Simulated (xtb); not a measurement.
xtb input:

```bash
xtb mol.xyz --gfn 1 --opt tight --chrg 0 --uhf 2
```
mol.xyz:
```
3

Si     0.00107769    -0.00268426     0.49256016
F      1.11248875    -0.75428203    -0.38966015
F     -1.11416515     0.75845754    -0.37654454
```

**Question.** Predict the final energy.

**Answer.** -12.07492 Eh (GFN1-xTB).
